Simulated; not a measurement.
Results of a calculation; reference values are marked as such.
All-electron atom: neutral seaborgium in [Rn] 5f14 6d4 7s2. Code: a radial shooting solver on a logarithmic mesh with Libxc functionals. Model: scalar-relativistic Kohn-Sham, r2SCAN, spin-polarised, spherical densities, finite nucleus; open shells are filled with parallel spins first (spin-orbit coupling, left out, can overturn this in heavy ions); meta-GGA in the generalised Kohn-Sham scheme; Fermi nuclear charge, rms radius 5.97 fm (estimated from 0.836 A^(1/3) + 0.57 fm); hard spherical wall at 2.5 bohr.

Radial electron density D(r) = 4 pi r^2 rho(r):

r (bohr)  D(r) (e/bohr)  spin D(r)
0.000938          45.43  -0.000146
0.001075          52.54  -0.000168
0.001231          60.47  -0.000191
0.001411          69.22  -0.000217
0.001616          78.76  -0.000244
0.001852          88.99  -0.000273
0.002121          99.77  -0.000302
0.00243           110.9  -0.000332
0.002784          122.0  -0.000362
0.00319           132.7  -0.000392
0.003655          142.6  -0.000421
0.004187          151.0  -0.000452
0.004797          157.4  -0.000487
0.005496          161.3  -0.000531
0.006297          162.3  -0.000588
0.007214          160.5  -0.000667
0.008265          156.0  -0.000772
0.009469          150.0  -0.000896
0.01085           143.7   -0.00101
0.01243           139.2   -0.00103
0.01424           138.6  -0.000780
0.01631           143.5  0.0000751
0.01869           154.8    0.00212
0.02141           171.5    0.00630
0.02453           190.7     0.0140
0.02811           207.6     0.0269
0.0322            217.3     0.0472
0.03689           216.2     0.0763
0.04227           204.8      0.115
0.04843           188.2      0.160
0.05548           175.1      0.204
0.06356           173.5      0.235
0.07282           185.5      0.237
0.08343           204.0      0.197
0.09559           215.5      0.117
0.1095            208.7     0.0223
0.1255            184.3    -0.0372
0.1437            156.4   -0.00903
0.1647            142.6      0.122
0.1887            148.8      0.298
0.2162            162.2      0.398
0.2477            162.7      0.331
0.2837            140.5      0.133
0.3251            105.5    -0.0103
0.3724            76.30      0.102
0.4267            63.54      0.477
0.4888            63.08      0.849
0.5601            63.54      0.853
0.6417            58.21      0.420
0.7351            48.29    -0.0937
0.8422            37.95     -0.153
0.9649            29.63      0.560
1.105             23.52       1.92
1.267             19.08       3.40
1.451             15.73       4.34
1.662             12.51       4.19
1.905             8.166       2.86
2.182             2.863      0.986

D(r) has 5 maxima, at r = 0.00620, 0.0341, 0.0979, 0.232, 0.534 bohr, and minima at 0.0136, 0.0606, 0.169, 0.455 bohr, inside which lie 1.79, 10.65, 30.34, 63.01 electrons.

The calculation behind this took 0.42 s of wall time on one thread (processor not recorded).
